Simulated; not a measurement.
Correlation energies from several functionals, in hartree. Species: Cm+ [Rn] 5f7 7s2; Nd32+ [Ar] 3d10. All-electron calculation, non-relativistic Kohn-Sham, r2SCAN, spin-polarised, spherical densities, point nucleus; meta-GGA in the generalised Kohn-Sham scheme. Program: a radial shooting solver on a logarithmic mesh with Libxc functionals. Every spin shell is full or empty, so the densities are truly spherical. Functionals are evaluated on that one density, not self-consistently.

PW92: Cm+ -10.089; Nd32+ -3.3980
VWN5: Cm+ -10.129; Nd32+ -3.4105
PZ: Cm+ -10.093; Nd32+ -3.4071
Wigner: Cm+ -5.0554; Nd32+ -1.5548
Chachiyo: Cm+ -9.9775; Nd32+ -3.3729
PBE: Cm+ -6.0130; Nd32+ -1.6245
PBEsol: Cm+ -6.7099; Nd32+ -1.8646
LYP: Cm+ -5.1869; Nd32+ -1.5422
P86: Cm+ -6.7479; Nd32+ -2.0366
PW91: Cm+ -6.4413; Nd32+ -1.8258
AM05: Cm+ -9.5418; Nd32+ -3.1599
OP (B88): Cm+ -5.0938; Nd32+ -1.5521
SCAN: Cm+ -6.0782; Nd32+ -1.6033
B95: Cm+ -7.5186; Nd32+ -2.2345

Timing: of two timed runs behind this, the shorter took 0.15 s of wall time and the longer 0.55 s, on one thread (processor not recorded).
